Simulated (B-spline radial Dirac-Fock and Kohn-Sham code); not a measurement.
X-ray scattering factor of Pt⁷³⁺

System: Pt⁷³⁺ in the configuration [He] 2s2 2p1.

Input file task.json (cfg lists n, l and occupation; rrms is the nuclear radius in fm):

```json
{"items": [{
  "Z": 78,
  "q": 73,
  "cfg": [[1, 0, 2], [2, 0, 2], [2, 1, 1]],
  "A": 195,
  "rrms": 5.427,
  "do": ["scatter"],
  "s": [0.0, 0.09, 0.11, 0.14, 0.17, 0.21, 0.26, 0.31, 0.39, 0.47, 0.58, 0.72, 0.88, 1.09, 1.34, 1.65, 2.02, 2.49, 3.06, 3.77, 4.64, 5.7, 7.01],
  "pz": [0, 0.1, 0.2, 0.3, 0.4, 0.5, 0.6, 0.8, 1.0, 1.2, 1.4, 1.6, 1.8, 2.0, 2.5, 3.0, 4.0, 5.0, 7.0, 10.0, 15.0, 20.0, 30.0, 40.0, 60.0, 100.0],
  "hv_scatter": [1000, 2000, 5000, 10000, 17479.3, 20000, 100000, 200000]
}]}
```

Launch: `python xray_run.py task.json out`

These are calculated numbers from an atomic code on a B-spline grid; the model is Dirac-Fock orbitals of the configuration average with a finite nucleus. f₀ is the Fourier transform of the spherical electron density, S the Waller-Hartree incoherent function, and s = sin θ/λ. The electron scattering factor follows from the Mott-Bethe formula f_e = 0.023934 Å⁻¹·(Z − f₀)/s².

```csv
s (Å⁻¹),f₀,S,f_e (Å)
0,5.000,0.000,–
0.09,4.999,0.002,215.704
0.11,4.999,0.003,144.398
0.14,4.998,0.004,89.145
0.17,4.996,0.006,60.459
0.21,4.995,0.009,39.622
0.26,4.992,0.014,25.849
0.31,4.988,0.020,18.184
0.39,4.981,0.031,11.490
0.47,4.973,0.045,7.912
0.58,4.959,0.069,5.197
0.72,4.936,0.105,3.373
0.88,4.906,0.156,2.259
1.09,4.856,0.236,1.473
1.34,4.786,0.349,0.976
1.65,4.681,0.514,0.645
2.02,4.534,0.736,0.431
2.49,4.320,1.046,0.284
3.06,4.032,1.435,0.189
3.77,3.653,1.900,0.125
4.64,3.195,2.389,0.083
5.7,2.696,2.840,0.055
7.01,2.213,3.210,0.037
```

f₀ starts at the number of electrons, 5, and has fallen to half at s ≈ 6.23 Å⁻¹. The sum of ⟨r²⟩ over the electrons is 0.01680 bohr². For an ion f_e diverges as s goes to zero, because of the net charge.
